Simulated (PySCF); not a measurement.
A series of related molecules.

All values: CAM-B3LYP/def2-SVPD (PySCF) at PBE0-D3(BJ)/def2-SVP geometries, gas phase, one conformer each. Core orbitals are frozen in the response; Δα² is half the sum of the squared differences of the principal polarisabilities. Atoms past krypton carry effective core potentials. The calculation is non-relativistic apart from the core potentials, for germanium and bromine too.

**Question.** Rank by dipole moment, highest first.
A. `CC(C)[Te]C(C)C`
B. `[TeH2]`
C. `Cl[Te]Cl`
D. `CO[Te]OC`
E. `C[Te]C`
F. `C=C[Te]C=C`

**Answer.** C (2.22 D), A (1.59 D), E (1.24 D), F (0.67 D), D (0.34 D), B (0.18 D).

**Question.** Rank by mean static polarisability, highest first.
A. `[H][Te][H]`
B. `C#C[Te]C#C`
C. `Cl[Te]Cl`
D. `Br[Te]Br`
E. `[GeH3][Te][GeH3]`
F. `CO[Te]OC`

**Answer.** E (16.40 Å³), D (12.73 Å³), B (12.29 Å³), F (11.14 Å³), C (10.22 Å³), A (6.48 Å³).

**Question.** Rank by HOMO–LUMO gap, lowest first.
A. `N#C[Te]C#N`
B. `CC(C)[Te]C(C)C`
C. `[TeH2]`
D. `Cl[Te]Cl`
E. `C=C[Te]C=C`
F. `CO[Te]OC`

**Answer.** D (6.02 eV), F (6.73 eV), E (7.04 eV), B (7.25 eV), A (7.46 eV), C (8.01 eV).

All values together:

| SMILES | change | formula | μ (D) | HOMO (eV) | LUMO (eV) | α (Å³) | Δα (Å³) | electrons | α per electron (Å³) | ΔSCF removal energy (eV) |
| --- | --- | --- | --- | --- | --- | --- | --- | --- | --- | --- |
| C[Te]C | parent | C2H6Te | 1.24 | -6.90 | 0.23 | 10.25 | 2.26 | 70 | 0.146 | – |
| C=C[Te]C=C | ligand (both): Me to vinyl | C4H6Te | 0.67 | -6.88 | 0.16 | 14.16 | 10.52 | 82 | 0.173 | 7.65 |
| C#C[Te]C#C | ligand (both): Me to CCH | C4H2Te | 0.10 | -7.52 | -0.26 | 12.29 | 6.97 | 78 | 0.158 | 8.39 |
| [SiH3][Te][SiH3] | ligand (both): Me to SiH3 | H6Si2Te | 0.70 | -7.64 | 0.04 | 15.12 | 4.75 | 86 | 0.176 | 8.43 |
| [GeH3][Te][GeH3] | ligand (both): Me to GeH3 | Ge2H6Te | 0.88 | -7.51 | -0.20 | 16.40 | 5.45 | 122 | 0.134 | 8.24 |
| CO[Te]OC | ligand (both): Me to OMe | C2H6O2Te | 0.34 | -7.54 | -0.81 | 11.14 | 3.05 | 86 | 0.130 | 8.50 |
| F[Te]F | ligand (both): Me to F | TeF2 | 3.17 | -8.26 | -2.03 | 5.68 | 0.37 | 70 | 0.081 | 9.59 |
| Br[Te]Br | ligand (both): Me to Br | TeBr2 | 1.69 | -7.89 | -2.20 | 12.73 | 6.15 | 122 | 0.104 | 8.79 |
| [H][Te][H] | ligand (both): Me to H | H2Te | 0.18 | -7.79 | 0.22 | 6.48 | 0.22 | 54 | 0.120 | 9.05 |
| CC(C)[Te]C(C)C | ligand (both): Me to iPr | C6H14Te | 1.59 | -6.81 | 0.44 | 17.77 | 5.88 | 102 | 0.174 | – |
| Cl[Te]Cl | ligand (both): Me to Cl | TeCl2 | 2.22 | -8.07 | -2.05 | 10.22 | 4.27 | 86 | 0.119 | 9.08 |
| N#C[Te]C#N | ligand (both): Me to CN | C2N2Te | 4.79 | -9.26 | -1.80 | 9.83 | 4.81 | 78 | 0.126 | 10.26 |

Conformers: `C=C[Te]C=C`; `CO[Te]OC`; `CC(C)[Te]C(C)C`.

A dash marks a removal energy that wasn't run or isn't settled.

**Question.** Give the shifts from the parent, `C[Te]C`.

**Answer.** 
| SMILES | change in μ (D) | change in HOMO (eV) | change in LUMO (eV) | change in mean α (Å³) |
| --- | --- | --- | --- | --- |
| C=C[Te]C=C | -0.57 | +0.02 | -0.07 | +3.91 |
| C#C[Te]C#C | -1.14 | -0.62 | -0.49 | +2.04 |
| [SiH3][Te][SiH3] | -0.54 | -0.74 | -0.19 | +4.87 |
| [GeH3][Te][GeH3] | -0.36 | -0.61 | -0.43 | +6.15 |
| CO[Te]OC | -0.90 | -0.64 | -1.04 | +0.89 |
| F[Te]F | +1.93 | -1.36 | -2.26 | -4.57 |
| Br[Te]Br | +0.45 | -0.99 | -2.43 | +2.48 |
| [H][Te][H] | -1.06 | -0.89 | -0.01 | -3.77 |
| CC(C)[Te]C(C)C | +0.35 | +0.09 | +0.21 | +7.52 |
| Cl[Te]Cl | +0.98 | -1.17 | -2.28 | -0.03 |
| N#C[Te]C#N | +3.55 | -2.36 | -2.03 | -0.42 |

**Question.** By how much does the ΔSCF value exceed −ε(HOMO) over the species that have both?

**Answer.** By 0.74 to 1.33 eV, 0.96 eV on average, over 10 species.

Time and hardware: 12 timed runs behind this (TDDFT CAM-B3LYP/def2-SVPD; inputs of 3 to 21 atoms) took 1.8 s to 2.4 min of wall time each (median 28 s), on one thread of Arm Neoverse V1 or Intel Xeon at 2.5 GHz (where recorded). Some hosts were shared with other jobs.
